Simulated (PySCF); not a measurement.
# Simulated characterisation data

PySCF calculation with spin–spin couplings from B3LYP/pcJ-1, coordinates at the GFN2-xTB level and GIAO PBE0/pcSseg-1 shieldings; single conformer, no solvent, rapidly exchanging positions averaged, relativity neglected.

Chemical shifts δ = σref − σ; TMS for ¹H and ¹³C, all at this level. Multiplet labels drop J under 1 Hz and among equivalent protons, and merge close values. Unscaled 3J(H,H) run several per cent high. Splittings of carbon signals by F and P are missing where no couplings were computed. Where no couplings were computed, multiplicities follow the n + 1 count of equivalent neighbours, and m marks all less simple cases (inequivalent or close neighbours, rings, F or P nearby). Shifts are as computed. Against solution values, carbons near 30 ppm lie about +3 ppm off and those near 130 ppm about +5 ppm. Of 1211 compounds with measured shifts, 218 miss one by over three times the rms of a fit or turn the order of signals round; such compounds aren't used in these exercises.

Compound 1 (C₃H₄O₂). ¹H NMR (500 MHz, computed): δ 8.03 (dd, J = 1.8, 1.1 Hz, 1H), 8.02 (ddd, J = 15.3, 7.7, 1.1 Hz, 1H), 5.27 (dd, J = 15.3, 2.6 Hz, 1H), 5.04 (ddd, J = 7.7, 2.6, 1.8 Hz, 1H). ¹³C{¹H} NMR (computed): δ 161.6 (CH), 147.9 (CH), 104.3 (CH2). Structure: `C=COC=O`.

Compound 2 (C₄H₇OPSi). ¹H NMR (500 MHz, computed): δ 7.65 (m, 1H), 4.52 (s, 3H), 2.89 (m, 3H). ¹³C{¹H} NMR (computed): δ 210.8, 160.8, 145.9, 21.8. Structure: `P1=C(C)OC([SiH3])=C1`.

Wall time of the runs: B3LYP/pcJ-1 indirect spin-spin coupling (9 atoms), 14 s; PBE0/pcSseg-1 NMR shielding (2 runs, 9 to 14 atoms), 4.5 to 56 s each. They ran on one thread (processor not recorded). Each time covers all that its run computed.
